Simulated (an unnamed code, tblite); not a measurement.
Cost and result up the ladder for (LiOMe)2 ring (C₂H₆Li₂O₂) (12 atoms). The state is a singlet with charge 0. Geometry: r2SCAN-D4/def2-SVP.

```xyz
12

Li   -0.956   -0.135   -0.586
O     0.285    1.126   -0.728
C     0.571    2.258   -1.462
Li    0.955    0.135    0.586
O    -0.285   -1.126    0.729
C    -0.571   -2.258    1.462
H     0.487    3.200   -0.869
H    -0.105    2.397   -2.337
H     1.604    2.260   -1.884
H    -0.486   -3.200    0.869
H    -1.604   -2.261    1.883
H     0.105   -2.397    2.337
```

The unnamed code on 4 threads of Arm Neoverse V1 on a shared host; xTB runs through tblite. Times are rough, summed over both states, and most runs start from the orbitals of an earlier one. PBE0-D4/def2-TZVP serves as the yardstick here, not as an exact answer. The other state is a doublet.

The xTB rows come from tblite.

Raw xTB energies of ions are shifted by several eV.

```
                          level  functions  wall time  vertical IE (eV)  difference from PBE0-D4/def2-TZVP (eV)
                       GFN2-xTB         30          -             12.26                                    4.23
                       GFN1-xTB         36          -             13.57                                    5.54
               PBE-D4/def2-TZVP        188      4.3 s              7.59                                   -0.44
PBE0-D4/def2-TZVP (with forces)        188        6 s              8.03                                    0.00
            r2SCAN-D4/def2-TZVP        188      9.9 s              7.70                                   -0.33
```
